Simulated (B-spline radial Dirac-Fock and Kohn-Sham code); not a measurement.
Lr⁹⁰⁺: scattering cross sections and density moments

System: the Lr⁹⁰⁺ ion, [Ne] 3s2 3p1.

Calculated with a B-spline atomic structure program, using relativistic Hartree-Fock (Dirac-Fock) wave functions, averaged over the configuration.

- Sum of ⟨r⟩: 0.7329 bohr
- Sum of ⟨r²⟩: 0.06784 bohr²
- Sum of ⟨1/r⟩: 614.95 per bohr
- Langevin diamagnetic susceptibility: -0.0537 × 10⁻⁶ cm³/mol
- Lamb shielding (α²/3)Σ⟨1/r⟩: 10920 ppm

Coherent scattering is the Thomson cross section weighted by f₀², without anomalous dispersion; incoherent scattering is Klein-Nishina weighted by S. The Lamb formula is the non-relativistic shielding expression. Electron correlation is left out. A dash stands where the photon energy is too low for the impulse approximation behind that column.

```csv
hν (keV),coherent (b),incoherent (b),incoherent per electron (b)
1,112.4,–,–
2,112.3,–,–
5,111.7,–,–
10,109.7,–,–
50,71.15,–,–
100,38.42,2.723,0.209
500,3.523,3.172,0.244
1000,1.020,2.545,0.196
```

Incoherent scattering overtakes coherent scattering between 500 and 1000 keV.
